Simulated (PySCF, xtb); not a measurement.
C2H9FOSi2, SMILES OCC[SiH2][SiH2]F. One conformer was computed; it need not be the lowest.

Harmonic wavenumbers (cm⁻¹) from GFN2-xTB (xtb) at its own minimum, in rising order: 43, 121, 135, 168, 173, 234, 345, 367, 428, 468, 474, 584, 654, 682, 699, 753, 757, 780, 793, 818, 967, 984, 1081, 1134, 1196, 1243, 1299, 1362, 1472, 1500, 2139, 2188, 2224, 2295, 2863, 2899, 2997, 3009, 3569.

Problem. What does PBE-D3(BJ)/def2-SVP run with PySCF give at its own minimum? (An estimate is asked for; the answer gives what the named calculation found.)

Solution. 37, 120, 149, 164, 183, 236, 326, 355, 430, 440, 545, 619, 660, 697, 770, 792, 816, 868, 892, 911, 930, 969, 1054, 1101, 1163, 1234, 1250, 1361, 1383, 1454, 2134, 2148, 2157, 2178, 2908, 2948, 2992, 3054, 3720. Paired by order, the mean absolute difference is 39 cm⁻¹ and the zero-point energies are 65.6 and 66.0 kcal/mol.
